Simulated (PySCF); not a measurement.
## Correlation energy of In⁺ (indium, charge +1)

[Kr] 4d10 5s1 5d1, high-spin 3D determinant (an excited configuration). Calculation: PySCF 2.14, in x2c-TZVPPall with one added diffuse shell each of s, p, d, f type (9s7p5d3f, 76 functions); the spin-free X2C one-electron Hamiltonian (Gaussian nucleus). Frozen: [Kr] 4d10; 2 electrons correlated.

With two correlated electrons CCSD is exact within the correlated space (frozen core and kept virtual orbitals).

| level | correlation energy (mhartree) |
| --- | --- |
| CCSD | -6.47 |

Diagnostics: T1 = 0.012, D1 = 0.0232, largest double amplitude 0.063.

The outer electron is Rydberg-like, and this basis confines it to a smaller radius and binds it less than a complete one would.

Cost of the coupled-cluster step: about 2.2 core-seconds, for 2 correlated electrons.

Iterations:

```
CC2 = 0
CCSD nocc = (np.int64(2), np.int64(0)), nmo = (53, 53)
frozen orbitals [[0, 1, 2, 3, 4, 5, 6, 7, 8, 9, 10, 11, 12, 13, 14, 15, 16, 17, 18, 19, 20, 21, 22], [0, 1, 2, 3, 4, 5, 6, 7, 8, 9, 10, 11, 12, 13, 14, 15, 16, 17, 18, 19, 20, 21, 22]]
max_cycle = 100
direct = 0
conv_tol = 1e-08
conv_tol_normt = 1e-06
diis_space = 8
diis_start_cycle = 0
Init t2, MP2 energy = -0.00361284400486513
Init E_corr(UCCSD) = -0.00361284400965123
cycle = 1  E_corr(UCCSD) = -0.00512258768506576  dE = -0.00150974368  norm(t1,t2) = 0.0303064
cycle = 2  E_corr(UCCSD) = -0.00581213747388901  dE = -0.000689549789  norm(t1,t2) = 0.0155024
cycle = 3  E_corr(UCCSD) = -0.00648771826152904  dE = -0.000675580788  norm(t1,t2) = 0.00816881
cycle = 4  E_corr(UCCSD) = -0.00646955600179445  dE = 1.81622597e-05  norm(t1,t2) = 0.000927573
cycle = 5  E_corr(UCCSD) = -0.00647266289766998  dE = -3.10689588e-06  norm(t1,t2) = 0.000123657
cycle = 6  E_corr(UCCSD) = -0.00647115408508444  dE = 1.50881259e-06  norm(t1,t2) = 3.18393e-05
cycle = 7  E_corr(UCCSD) = -0.0064718417642686  dE = -6.87679184e-07  norm(t1,t2) = 9.9337e-06
cycle = 8  E_corr(UCCSD) = -0.00647165218133172  dE = 1.89582937e-07  norm(t1,t2) = 3.00032e-06
cycle = 9  E_corr(UCCSD) = -0.00647165637804325  dE = -4.19671153e-09  norm(t1,t2) = 5.62389e-07
UCCSD converged
E(UCCSD) = -5877.64522087223  E_corr = -0.006471656378043249
```
